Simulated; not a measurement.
Results of a calculation; reference values are marked as such.
Ac II, configuration [Rn] 7s2. Level of theory: scalar-relativistic Kohn-Sham, exchange-only LDA, spin-unpolarised, spherical densities, point nucleus (a radial shooting solver on a logarithmic mesh with Libxc functionals).

X-ray form factor f0, the Fourier transform of the density (f0(0) = 88):

sin(theta)/lambda (1/angstrom),f0 (electrons)
0.05,86.471
0.1,82.840
0.15,78.581
0.2,74.333
0.25,70.237
0.3,66.369
0.4,59.489
0.5,53.625
0.6,48.521
0.8,40.174
1,33.845
1.25,27.725
1.5,22.934
2,16.788

Cost: the calculation behind this took 0.19 s (wall time) on one thread (processor not recorded).
